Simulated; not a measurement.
Consider the formal exchange of groups at a C–N bond: `CN1BC1` + `[AlH2][CH2][GeH3]` → `[CH3][GeH2][CH2][AlH2]` + `B1CN1`.

Calculated with an electronic-structure code (gas phase, PBE0-D4/def2-TZVP geometries, no zero-point term in ΔE). CCSD(T)/CBS is the MP2 limit (def2-TZVPP, def2-QZVPP) plus CCSD(T) − MP2 in def2-TZVPP, frozen cores. This one scheme is used for every species. DFT in def2-TZVPP. For Ge outer-core shells are correlated without core-valence functions, which leaves a few kJ/mol of doubt a bond. Scalar relativity is left out up to krypton. Each species was taken in one conformer, which may not be the lowest.

Task: Is it downhill or uphill in electronic energy at CCSD(T)/CBS, and by how much? (Estimate.)

Result: The calculation gave: Downhill: ΔE = -0.47 eV.

Task: What do these levels give: ωB97X-V, r2SCAN, PBE0, SCS-MP2/def2-TZVPP, HF/def2-QZVPP, CCSD/CBS(def2)? (An estimate is asked.)

Result: the program gave: ωB97X-V -0.41, r2SCAN -0.47, PBE0 -0.43, SCS-MP2/def2-TZVPP -0.41, HF/def2-QZVPP -0.22, CCSD/CBS(def2) -0.44 eV.

Largest T1 diagnostic among the species: 0.013.

In def2-TZVPP, CCSD(T) changes the Hartree–Fock value by −0.22 eV (the triples alone add −0.02 eV) and MP2 changes it by −0.25 eV.

Wall-clock times of runs on species here (7 to 13 atoms): PBE0-D4/def2-TZVPP single point (4 runs), 1.1 to 4.3 s each on 2 to 4 threads; CCSD(T)/def2-QZVPP single point, 8.6 min on 2 threads. They ran on various Arm Neoverse and Intel Xeon processors (where recorded). Some hosts were shared, so the times are rough. The program was a development build.
